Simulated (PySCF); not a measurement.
## Telling isomers of C₄H₄F₂O apart by NMR

Calculated, not measured (PySCF 2.14): coordinates at the GFN2-xTB level, NMR shieldings at PBE0/pcSseg-1/GIAO, J: B3LYP/pcJ-1 (spin–dipole term left out of most H,H and C,H couplings). Fast rotation and ring inversion assumed for equivalent nuclei, gas phase, no relativistic terms, single conformer.

References, each an isolated molecule treated in the same way: TMS for ¹H (σ = 31.72 ppm), ¹³C (σ = 186.93 ppm). Multiplet labels drop J under 1 Hz and among equivalent protons, and merge close values. Unscaled 3J(H,H) run several per cent high. Splittings of carbon signals by F and P are missing where no couplings were computed. Where no couplings were computed, multiplicities follow the n + 1 count of equivalent neighbours, and m marks all less simple cases (inequivalent or close neighbours, rings, F or P nearby). One-bond C–F couplings are unscaled and too large by tens of Hz. Shifts are as computed. Against solution values, carbons near 30 ppm lie about +3 ppm off and those near 130 ppm about +5 ppm. Of 1211 compounds with measured shifts, 218 miss one by over three times the rms of a fit or turn the order of signals round; such compounds aren't used in these exercises.

(1) Tabulate the signals of `C=CC(=O)C(F)F`, `COC1=C(F)[C@@H]1F`, `C/C(F)=C/C(=O)F` and their relative energies.

(2) What is the quickest way to tell C=CC(=O)C(F)F from COC1=C(F)[C@@H]1F?

(3) What is the quickest way to tell COC1=C(F)[C@@H]1F from C/C(F)=C/C(=O)F?

(4) What is the quickest way to tell C=CC(=O)C(F)F from C/C(F)=C/C(=O)F?

Results:

(1) 
```json
{"SMILES": "C=CC(=O)C(F)F", "carbon types": "1×C 2×CH 1×CH2", "δC": "193.0, 145.2, 135.3, 119.0", "δH": "7.33 (m, 1H), 7.19 (m, 1H), 6.51 (m, 1H), 6.00 (m, 1H)", "E rel. (kcal/mol)": "20.4"}
{"SMILES": "COC1=C(F)[C@@H]1F", "carbon types": "2×C 1×CH 1×CH3", "δC": "120.8, 116.0, 79.0, 60.1", "δH": "5.39 (dd, 1H), 4.04 (d, 3H)", "E rel. (kcal/mol)": "76.0"}
{"SMILES": "C/C(F)=C/C(=O)F", "carbon types": "2×C 1×CH 1×CH3", "δC": "188.2, 160.4, 101.0, 22.7", "δH": "5.27 (ddq, 1H), 2.21 (dd, 3H)", "E rel. (kcal/mol)": "0.0"}
```

Energies are electronic energies at PBE0/pcSseg-1 on these geometries, without zero-point or thermal terms, each for the one conformer computed, which needn't be the lowest.

(2) Both give the same number of carbon signals, but DEPT or the intensities differ. The first has a ketone carbonyl carbon (C) at 193.0 ppm, the second a β carbon of an enol-ether or enamine type C=C (C) at 120.8 ppm. In the proton spectra the most deshielded non-exchanging signals are 7.33 (m, 1H) and 5.39 (dd, J = 119.5, 1.2 Hz, 1H).

(3) Both give the same number of carbon signals, with the same numbers of each carbon type, so the positions decide. The first has an alkene carbon bearing oxygen (C) at 116.0 ppm, the second a β carbon of a C=C–C=O unit (C) at 188.2 ppm. Their most deshielded carbons lie at 120.8 and 188.2 ppm.

(4) Both give the same number of carbon signals, but DEPT or the intensities differ. The first has a β carbon of a C=C–C=O unit (CH2) at 145.2 ppm, the second an allylic methyl carbon (CH3) at 22.7 ppm. Their most deshielded carbons lie at 193.0 and 188.2 ppm. In the proton spectra the most deshielded non-exchanging signals are 7.33 (m, 1H) and 5.27 (ddq, J = 25.7, 6.0, 1.1 Hz, 1H).

Wall-clock times with 11 atoms in the input: PBE0/pcSseg-1 NMR shielding (3 runs), 9.8 to 16 s each; B3LYP/pcJ-1 indirect spin-spin coupling (2 runs), 27 to 28 s each. They ran on one thread of Arm Neoverse V1 or Arm Neoverse V2 (where recorded). Each time covers all that its run computed. Some hosts were shared, so the times are rough.
